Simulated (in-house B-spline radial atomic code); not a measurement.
# Md⁸⁺: [Xe] 4f14 5d9 5f7 6s2 6p6 6g1 (an excited or competing configuration)

All numbers are computed (Dirac-Hartree-Fock, average of configuration; Fermi nucleus of rms radius 5.89206 fm) with a B-spline radial code for spherical atoms, not measured.

Screening seen three ways: the hydrogenic charge with the same mean radius, Z_r = [3n² - l(l+1)]/(2<r>), the one with the same energy, Z_e = n√(-2ε), and Slater's rules. Values are occupation-weighted means over j. An effective charge above Z reflects the relativistic contraction of the inner shells.

```
shell  electrons   ε (eV)  <r> (bohr)     Z_r     Z_e  Slater
   1s          2  -146830     0.01181  127.00  103.88  100.70
   2s          2   -28787     0.04864  123.35   92.00   96.85
   2p          6   -23727      0.0465  107.53   83.52   96.85
   3s          2  -7690.7      0.1272  106.09   71.33   89.75
   3p          6  -6276.5      0.1325   94.30   64.43   89.75
   3d         10  -4949.3      0.1232   85.22   57.22   79.85
   4s          2  -2227.9      0.2743   87.50   51.19   73.25
   4p          6  -1753.9      0.2964   77.60   45.42   73.25
   4d         10  -1255.7      0.3095   67.86   38.43   61.85
   4f         14  -794.41       0.299   60.19   30.56   50.45
   5s          2  -650.07      0.5563   67.41   34.56   43.35
   5p          6  -490.53      0.6213   58.75   30.02   43.35
   5d          9  -313.58      0.7122   48.44   24.00   30.20
   6s          2  -206.86       1.133   47.68   23.40   18.15
   5f          7  -157.21      0.8777   35.89   17.00   21.90
   6p          6  -156.14       1.306   40.58   20.33   18.15
   6g          1   -33.64       4.075   10.80    9.43       -
```

The least bound orbital is 6g7/2 at -33.63 eV, while the most diffuse is 6g9/2 (<r> = 4.075 bohr against 4.074 bohr): energy order and size order differ. The part-filled 5d shell lies below the filled 6p shell in orbital energy.

Spin-orbit splittings of the orbital energies (j = l + 1/2 above j = l - 1/2 when positive): 2p 6164 eV, 3p 1467 eV, 3d 277.7 eV, 4p 405 eV, 4d 71.89 eV, 4f 19.83 eV, 5p 107.2 eV, 5d 16.64 eV, 5f 2.96 eV, 6p 25.71 eV, 6g -0.02627 eV.

For the 1s electron the small component carries 15.9 % of the norm, the zero-frequency Breit interaction raises the level by 713.3 eV, self-energy by 518.4 eV, and vacuum polarisation lowers it by 149.9 eV.

The run behind this took 2 s of wall time on one thread (processor not recorded).
